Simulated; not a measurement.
# Nudged elastic band run: AlClH$_{4}$O$_{3}$Si

Input file:

```yaml
crystal:
  periodic: [false, false, false]
  atoms:
    - { symbol: O, position_ang: [-0.679451, -2.440626, -0.26804] }
    - { symbol: Al, position_ang: [0.542005, -1.433205, 0.381464] }
    - { symbol: Si, position_ang: [0.0481, 0.931249, 0.073319] }
    - { symbol: O, position_ang: [-0.930484, 1.321492, -1.217339] }
    - { symbol: O, position_ang: [1.446595, 1.79698, -0.125801] }
    - { symbol: Cl, position_ang: [-0.945405, 1.567267, 1.833198] }
    - { symbol: H, position_ang: [-0.718712, -3.401401, -0.232275] }
    - { symbol: H, position_ang: [1.778974, -2.067618, 1.143423] }
    - { symbol: H, position_ang: [-1.817819, 0.942019, -1.231297] }
    - { symbol: H, position_ang: [1.359197, 2.732641, -0.353651] }
basis:
  gaussian: { orbitals: def2-SVP }
hamiltonian:
  xc: b3lyp
neb:
  order_check: false
  images: 7
  f_tol: 0.05
  max_iterations: 60
  final_atoms:
    - { symbol: O, position_ang: [-0.11165441, -2.74965156, -0.26326786] }
    - { symbol: Al, position_ang: [0.63015588, -1.468243, 0.58723553] }
    - { symbol: Si, position_ang: [-0.08314423, 0.84679488, 0.20834434] }
    - { symbol: O, position_ang: [-1.24203283, 0.81111985, -0.99241215] }
    - { symbol: O, position_ang: [1.08887572, 1.99213675, -0.11378618] }
    - { symbol: Cl, position_ang: [-0.94484958, 1.57005941, 1.97928604] }
    - { symbol: H, position_ang: [-0.82430538, -2.66832476, -0.90483491] }
    - { symbol: H, position_ang: [1.75554578, -1.90250748, 1.60526949] }
    - { symbol: H, position_ang: [-1.74873013, 1.61957638, -1.1531722] }
    - { symbol: H, position_ang: [1.56313919, 1.89783753, -0.94966112] }
  initial_path:
    images:
      - { positions_ang: [[-0.679451, -2.440626, -0.26804], [0.542005, -1.433205, 0.381464], [0.0481, 0.931249, 0.073319], [-0.930484, 1.321492, -1.217339], [1.446595, 1.79698, -0.125801], [-0.945405, 1.567267, 1.833198], [-0.718712, -3.401401, -0.232275], [1.778974, -2.067618, 1.143423], [-1.817819, 0.942019, -1.231297], [1.359197, 2.732641, -0.353651]] }
      - { positions_ang: [[-0.28362172, -2.40774411, -0.46691595], [0.53736085, -1.41516917, 0.40624927], [-0.00533225, 0.92548428, 0.1522155], [-1.08015161, 1.25814225, -1.03049312], [1.35802997, 1.80665285, -0.18807923], [-0.81484395, 1.58065095, 1.96421142], [-0.74268041, -3.02402425, -0.33248084], [1.51330469, -2.0705425, 1.32884004], [-1.71251174, 0.88282144, -1.25540894], [1.31344618, 2.41252627, -0.57513715]] }
      - { positions_ang: [[0.11220757, -2.37486223, -0.6657919], [0.53271669, -1.39713335, 0.43103454], [-0.05876451, 0.91971956, 0.231112], [-1.22981922, 1.1947925, -0.84364725], [1.26946495, 1.8163257, -0.25035747], [-0.6842829, 1.5940349, 2.09522485], [-0.76664882, -2.64664749, -0.43268668], [1.24763538, -2.07346701, 1.51425708], [-1.60720449, 0.82362388, -1.27952088], [1.26769535, 2.09241154, -0.7966233]] }
      - { positions_ang: [[0.50803685, -2.34198034, -0.86466785], [0.52807254, -1.37909752, 0.45581982], [-0.11219676, 0.91395485, 0.3100085], [-1.37948684, 1.13144275, -0.65680137], [1.18089992, 1.82599854, -0.3126357], [-0.55372185, 1.60741885, 2.22623827], [-0.79061722, -2.26927074, -0.53289253], [0.98196607, -2.07639151, 1.69967412], [-1.50189723, 0.76442632, -1.30363282], [1.22194453, 1.77229681, -1.01810945]] }
      - { positions_ang: [[0.90386613, -2.30909846, -1.0635438], [0.52342838, -1.3610617, 0.48060509], [-0.16562901, 0.90819013, 0.388905], [-1.52915445, 1.068093, -0.4699555], [1.09233489, 1.83567139, -0.37491393], [-0.4231608, 1.6208028, 2.3572517], [-0.81458563, -1.89189398, -0.63309837], [0.71629676, -2.07931601, 1.88509116], [-1.39658998, 0.70522875, -1.32774476], [1.1761937, 1.45218208, -1.2395956]] }
      - { positions_ang: [[0.649986, -2.41923673, -0.86347481], [0.55011026, -1.38785702, 0.5072627], [-0.14500782, 0.89284132, 0.34376484], [-1.45737404, 1.00384971, -0.60056966], [1.0914701, 1.87478773, -0.30963199], [-0.553583, 1.60811695, 2.26276029], [-0.81701557, -2.08600168, -0.7010325], [0.97610902, -2.03511388, 1.81513574], [-1.48462502, 0.93381566, -1.28410162], [1.27293008, 1.56359594, -1.16711198]] }
      - { positions_ang: [[0.39610586, -2.52937501, -0.66340583], [0.57679213, -1.41465235, 0.53392031], [-0.12438662, 0.87749251, 0.29862467], [-1.38559364, 0.93960643, -0.73118382], [1.09060531, 1.91390407, -0.24435005], [-0.68400519, 1.5954311, 2.16826887], [-0.81944551, -2.28010937, -0.76896664], [1.23592127, -1.99091175, 1.74518033], [-1.57266005, 1.16240257, -1.24045848], [1.36966645, 1.6750098, -1.09462836]] }
      - { positions_ang: [[0.14222572, -2.63951329, -0.46333684], [0.60347401, -1.44144767, 0.56057792], [-0.10376543, 0.86214369, 0.25348451], [-1.31381324, 0.87536314, -0.86179798], [1.08974052, 1.95302041, -0.17906811], [-0.81442739, 1.58274526, 2.07377746], [-0.82187545, -2.47421706, -0.83690077], [1.49573352, -1.94670961, 1.67522491], [-1.66069509, 1.39098947, -1.19681534], [1.46640282, 1.78642367, -1.02214474]] }
      - { positions_ang: [[-0.11165441, -2.74965156, -0.26326786], [0.63015588, -1.468243, 0.58723553], [-0.08314423, 0.84679488, 0.20834434], [-1.24203283, 0.81111985, -0.99241215], [1.08887572, 1.99213675, -0.11378618], [-0.94484958, 1.57005941, 1.97928604], [-0.82430538, -2.66832476, -0.90483491], [1.75554578, -1.90250748, 1.60526949], [-1.74873013, 1.61957638, -1.1531722], [1.56313919, 1.89783753, -0.94966112]] }
```

Command:

```bash
$ dft run input.yaml --threads 2 --pin off --max-ram 3072MiB --backend cpu --events-out ev --progress --plain --runs-dir out
```

Output, in part (warnings, iteration lines):

```
NEB end point (image 0): max|allowed force component| = 1.933e-2 eV/Å (the criterion of neb.relax_end_points is 1.000e-2)
NEB end point (image 8): max|allowed force component| = 7.670e-3 eV/Å (the criterion of neb.relax_end_points is 1.000e-2)
NEB iter   1: max|band force component| = 7.999e1 eV/Å  barrier→ = 14.2645 eV  barrier← = 14.1823 eV  Δτ_max = 0.1990 Å  (249 SCF iters)
NEB iter   2: max|band force component| = 1.584e1 eV/Å  barrier→ = 3.9465 eV  barrier← = 3.8643 eV  Δτ_max = 0.2000 Å  (211 SCF iters)
NEB iter   3: max|band force component| = 8.645e0 eV/Å  barrier→ = 2.9652 eV  barrier← = 2.8830 eV  Δτ_max = 0.2000 Å  (205 SCF iters)
NEB iter   4: max|band force component| = 6.424e0 eV/Å  barrier→ = 1.7504 eV  barrier← = 1.6682 eV  Δτ_max = 0.2000 Å  (200 SCF iters)
NEB iter   5: max|band force component| = 1.860e0 eV/Å  barrier→ = 1.0162 eV  barrier← = 0.9339 eV  Δτ_max = 0.1976 Å  (204 SCF iters)
NEB iter   6: max|band force component| = 1.120e0 eV/Å  barrier→ = 0.7511 eV  barrier← = 0.6688 eV  Δτ_max = 0.1997 Å  (192 SCF iters)
NEB iter   7: max|band force component| = 1.032e0 eV/Å  barrier→ = 0.5089 eV  barrier← = 0.4267 eV  Δτ_max = 0.1981 Å  (192 SCF iters)
NEB iter   8: max|band force component| = 3.191e0 eV/Å  barrier→ = 0.5502 eV  barrier← = 0.4680 eV  Δτ_max = 0.1041 Å  (194 SCF iters)
NEB iter   9: max|band force component| = 2.057e0 eV/Å  barrier→ = 0.3082 eV  barrier← = 0.2260 eV  Δτ_max = 0.0990 Å  (193 SCF iters)
NEB iter  10: max|band force component| = 5.079e-1 eV/Å  barrier→ = 0.2939 eV  barrier← = 0.2117 eV  Δτ_max = 0.1996 Å  (190 SCF iters)
NEB iter  11: max|band force component| = 6.944e-1 eV/Å  barrier→ = 0.2637 eV  barrier← = 0.1815 eV  Δτ_max = 0.0999 Å  (188 SCF iters)
NEB iter  12: max|band force component| = 1.563e0 eV/Å  barrier→ = 0.2477 eV  barrier← = 0.1654 eV  Δτ_max = 0.0504 Å  (181 SCF iters)
NEB iter  13: max|band force component| = 4.853e-1 eV/Å  barrier→ = 0.2342 eV  barrier← = 0.1520 eV  CI = image 6  Δτ_max = 0.1008 Å  (175 SCF iters)
NEB iter  14: max|band force component| = 2.390e-1 eV/Å  barrier→ = 0.2221 eV  barrier← = 0.1398 eV  CI = image 6  Δτ_max = 0.1965 Å  (190 SCF iters)
NEB iter  15: max|band force component| = 1.100e0 eV/Å  barrier→ = 0.1956 eV  barrier← = 0.1133 eV  CI = image 4  Δτ_max = 0.1001 Å  (184 SCF iters)
NEB iter  16: max|band force component| = 4.675e-1 eV/Å  barrier→ = 0.1462 eV  barrier← = 0.0640 eV  CI = image 4  Δτ_max = 0.2000 Å  (186 SCF iters)
NEB iter  17: max|band force component| = 5.077e-1 eV/Å  barrier→ = 0.1556 eV  barrier← = 0.0733 eV  CI = image 6  Δτ_max = 0.1009 Å  (192 SCF iters)
NEB iter  18: max|band force component| = 4.328e-1 eV/Å  barrier→ = 0.1278 eV  barrier← = 0.0456 eV  CI = image 4  Δτ_max = 0.0999 Å  (186 SCF iters)
NEB iter  19: max|band force component| = 2.889e-1 eV/Å  barrier→ = 0.1518 eV  barrier← = 0.0696 eV  CI = image 4  Δτ_max = 0.1010 Å  (184 SCF iters)
NEB iter  20: max|band force component| = 4.140e-1 eV/Å  barrier→ = 0.1583 eV  barrier← = 0.0760 eV  CI = image 4  Δτ_max = 0.0502 Å  (181 SCF iters)
NEB iter  21: max|band force component| = 4.045e-1 eV/Å  barrier→ = 0.1663 eV  barrier← = 0.0841 eV  CI = image 4  Δτ_max = 0.0503 Å  (173 SCF iters)
NEB iter  22: max|band force component| = 3.533e-1 eV/Å  barrier→ = 0.1712 eV  barrier← = 0.0889 eV  CI = image 4  Δτ_max = 0.0915 Å  (175 SCF iters)
NEB iter  23: max|band force component| = 2.447e-1 eV/Å  barrier→ = 0.1769 eV  barrier← = 0.0947 eV  CI = image 4  Δτ_max = 0.0720 Å  (182 SCF iters)
NEB iter  24: max|band force component| = 1.265e-1 eV/Å  barrier→ = 0.1731 eV  barrier← = 0.0909 eV  CI = image 4  Δτ_max = 0.0964 Å  (175 SCF iters)
NEB iter  25: max|band force component| = 1.558e-1 eV/Å  barrier→ = 0.1659 eV  barrier← = 0.0837 eV  CI = image 4  Δτ_max = 0.0490 Å  (176 SCF iters)
NEB iter  26: max|band force component| = 9.759e-2 eV/Å  barrier→ = 0.1608 eV  barrier← = 0.0786 eV  CI = image 4  Δτ_max = 0.0488 Å  (172 SCF iters)
NEB iter  27: max|band force component| = 1.039e-1 eV/Å  barrier→ = 0.1551 eV  barrier← = 0.0728 eV  CI = image 4  Δτ_max = 0.0488 Å  (171 SCF iters)
NEB iter  28: max|band force component| = 1.110e-1 eV/Å  barrier→ = 0.1521 eV  barrier← = 0.0698 eV  CI = image 4  Δτ_max = 0.0488 Å  (166 SCF iters)
NEB iter  29: max|band force component| = 1.339e-1 eV/Å  barrier→ = 0.1524 eV  barrier← = 0.0701 eV  CI = image 4  Δτ_max = 0.0487 Å  (170 SCF iters)
NEB iter  30: max|band force component| = 1.404e-1 eV/Å  barrier→ = 0.1489 eV  barrier← = 0.0666 eV  CI = image 4  Δτ_max = 0.0488 Å  (164 SCF iters)
NEB iter  31: max|band force component| = 1.465e-1 eV/Å  barrier→ = 0.1442 eV  barrier← = 0.0620 eV  CI = image 4  Δτ_max = 0.0486 Å  (169 SCF iters)
NEB iter  32: max|band force component| = 1.524e-1 eV/Å  barrier→ = 0.1397 eV  barrier← = 0.0574 eV  CI = image 4  Δτ_max = 0.0244 Å  (172 SCF iters)
NEB iter  33: max|band force component| = 1.611e-1 eV/Å  barrier→ = 0.1394 eV  barrier← = 0.0571 eV  CI = image 4  Δτ_max = 0.0486 Å  (167 SCF iters)
NEB iter  34: max|band force component| = 1.655e-1 eV/Å  barrier→ = 0.1347 eV  barrier← = 0.0524 eV  CI = image 4  Δτ_max = 0.0976 Å  (164 SCF iters)
NEB iter  35: max|band force component| = 2.466e-1 eV/Å  barrier→ = 0.1361 eV  barrier← = 0.0539 eV  CI = image 4  Δτ_max = 0.0488 Å  (177 SCF iters)
NEB iter  36: max|band force component| = 1.938e-1 eV/Å  barrier→ = 0.1320 eV  barrier← = 0.0497 eV  CI = image 4  Δτ_max = 0.0489 Å  (173 SCF iters)
NEB iter  37: max|band force component| = 2.587e-1 eV/Å  barrier→ = 0.1219 eV  barrier← = 0.0397 eV  CI = image 4  Δτ_max = 0.0248 Å  (173 SCF iters)
NEB iter  38: max|band force component| = 1.557e-1 eV/Å  barrier→ = 0.1246 eV  barrier← = 0.0424 eV  CI = image 4  Δτ_max = 0.0492 Å  (172 SCF iters)
NEB iter  39: max|band force component| = 1.500e-1 eV/Å  barrier→ = 0.1236 eV  barrier← = 0.0413 eV  CI = image 4  Δτ_max = 0.0488 Å  (169 SCF iters)
NEB iter  40: max|band force component| = 1.397e-1 eV/Å  barrier→ = 0.1145 eV  barrier← = 0.0323 eV  CI = image 4  Δτ_max = 0.0974 Å  (170 SCF iters)
NEB iter  41: max|band force component| = 1.458e-1 eV/Å  barrier→ = 0.1101 eV  barrier← = 0.0279 eV  CI = image 4  Δτ_max = 0.0488 Å  (175 SCF iters)
NEB iter  42: max|band force component| = 1.229e-1 eV/Å  barrier→ = 0.1121 eV  barrier← = 0.0299 eV  CI = image 4  Δτ_max = 0.0975 Å  (169 SCF iters)
NEB iter  43: max|band force component| = 1.387e-1 eV/Å  barrier→ = 0.1146 eV  barrier← = 0.0323 eV  CI = image 4  Δτ_max = 0.0488 Å  (173 SCF iters)
NEB iter  44: max|band force component| = 1.323e-1 eV/Å  barrier→ = 0.1168 eV  barrier← = 0.0346 eV  CI = image 4  Δτ_max = 0.0488 Å  (166 SCF iters)
NEB iter  45: max|band force component| = 1.182e-1 eV/Å  barrier→ = 0.1183 eV  barrier← = 0.0360 eV  CI = image 4  Δτ_max = 0.0488 Å  (168 SCF iters)
NEB iter  46: max|band force component| = 1.272e-1 eV/Å  barrier→ = 0.1150 eV  barrier← = 0.0327 eV  CI = image 4  Δτ_max = 0.0488 Å  (166 SCF iters)
NEB iter  47: max|band force component| = 1.234e-1 eV/Å  barrier→ = 0.1179 eV  barrier← = 0.0357 eV  CI = image 4  Δτ_max = 0.0488 Å  (167 SCF iters)
NEB iter  48: max|band force component| = 1.148e-1 eV/Å  barrier→ = 0.1183 eV  barrier← = 0.0360 eV  CI = image 4  Δτ_max = 0.0968 Å  (164 SCF iters)
NEB iter  49: max|band force component| = 1.112e-1 eV/Å  barrier→ = 0.1066 eV  barrier← = 0.0243 eV  CI = image 4  Δτ_max = 0.0992 Å  (169 SCF iters)
NEB iter  50: max|band force component| = 2.973e-1 eV/Å  barrier→ = 0.1143 eV  barrier← = 0.0321 eV  CI = image 5  Δτ_max = 0.0489 Å  (166 SCF iters)
NEB iter  51: max|band force component| = 1.998e-1 eV/Å  barrier→ = 0.1019 eV  barrier← = 0.0196 eV  CI = image 5  Δτ_max = 0.0489 Å  (173 SCF iters)
NEB iter  52: max|band force component| = 1.772e-1 eV/Å  barrier→ = 0.1007 eV  barrier← = 0.0184 eV  CI = image 5  Δτ_max = 0.0489 Å  (174 SCF iters)
NEB iter  53: max|band force component| = 1.739e-1 eV/Å  barrier→ = 0.1002 eV  barrier← = 0.0179 eV  CI = image 5  Δτ_max = 0.0488 Å  (170 SCF iters)
NEB iter  54: max|band force component| = 1.949e-1 eV/Å  barrier→ = 0.1014 eV  barrier← = 0.0191 eV  CI = image 5  Δτ_max = 0.0976 Å  (173 SCF iters)
NEB iter  55: max|band force component| = 1.971e-1 eV/Å  barrier→ = 0.1036 eV  barrier← = 0.0214 eV  CI = image 5  Δτ_max = 0.0976 Å  (176 SCF iters)
NEB iter  56: max|band force component| = 2.267e-1 eV/Å  barrier→ = 0.1038 eV  barrier← = 0.0216 eV  CI = image 5  Δτ_max = 0.0488 Å  (182 SCF iters)
NEB iter  57: max|band force component| = 2.009e-1 eV/Å  barrier→ = 0.1050 eV  barrier← = 0.0228 eV  CI = image 5  Δτ_max = 0.0489 Å  (167 SCF iters)
NEB iter  58: max|band force component| = 1.779e-1 eV/Å  barrier→ = 0.1075 eV  barrier← = 0.0252 eV  CI = image 5  Δτ_max = 0.0488 Å  (175 SCF iters)
NEB iter  59: max|band force component| = 1.642e-1 eV/Å  barrier→ = 0.1100 eV  barrier← = 0.0278 eV  CI = image 5  Δτ_max = 0.0492 Å  (172 SCF iters)
NEB iter  60: max|band force component| = 2.883e-1 eV/Å  barrier→ = 0.1129 eV  barrier← = 0.0306 eV  CI = image 5  Δτ_max = 0.0247 Å  (173 SCF iters)
Error: NEB band did not converge after 60 iterations: max|band force component| = 2.88e-1 eV/Å (threshold 5.0e-2); raise `neb.max_iterations` in a new run, which can start from the last band evaluated (`neb.initial_path`, with `crystal.atoms` and `neb.final_atoms` set to its first and last images), …
```

It did not converge within its limit. The band didn't meet its force threshold, so its energies are provisional: the largest band force was still 0.29 eV/Å, and over the last iterations the top stayed at 0.11 eV. Inner images lie below an end point, which means an intermediate or an end that isn't the lowest structure nearby.

Final band:

| image | path coordinate (Å) | energy (eV) |
| --- | --- | --- |
| 0 | 0.00 | 0.000 |
| 1 | 1.10 | 0.021 |
| 2 | 2.19 | 0.026 |
| 3 | 3.29 | 0.100 |
| 4 | 4.38 | 0.047 |
| 5 | 5.48 | 0.113 |
| 6 | 6.84 | 0.038 |
| 7 | 8.20 | 0.087 |
| 8 | 9.57 | 0.082 |

Time of the run: 8.1 min on 2 threads of AMD EPYC 9R45 (Zen 5), on a shared host, peak memory 0.31 GiB.
